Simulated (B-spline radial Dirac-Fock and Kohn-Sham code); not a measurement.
# Fr⁸¹⁺: scattering cross sections and density moments

System: francium as Fr⁸¹⁺ in the configuration [He] 2s2 2p2.

The computed values come from a radial finite-basis atomic code: configuration-average Dirac-Fock orbitals.

```
Sum of ⟨r⟩                          : 0.2572 bohr
Sum of ⟨r²⟩                         : 0.01636 bohr²
Sum of ⟨1/r⟩                        : 329.20 per bohr
Langevin diamagnetic susceptibility : -0.0130 × 10⁻⁶ cm³/mol
Lamb shielding (α²/3)Σ⟨1/r⟩         : 5843 ppm
```

Coherent scattering is the Thomson cross section weighted by f₀², without anomalous dispersion; incoherent scattering is Klein-Nishina weighted by S. The Lamb formula is the non-relativistic shielding expression. Electron correlation is left out. A dash stands where the photon energy is too low for the impulse approximation behind that column.

| hν (keV) | coherent (b) | incoherent (b) | incoherent per electron (b) |
| --- | --- | --- | --- |
| 1 | 23.95 | – | – |
| 2 | 23.94 | – | – |
| 5 | 23.87 | – | – |
| 10 | 23.64 | – | – |
| 20 | 22.75 | – | – |
| 100 | 10.26 | – | – |
| 500 | 1.122 | 1.455 | 0.242 |
| 1000 | 0.3300 | 1.173 | 0.196 |
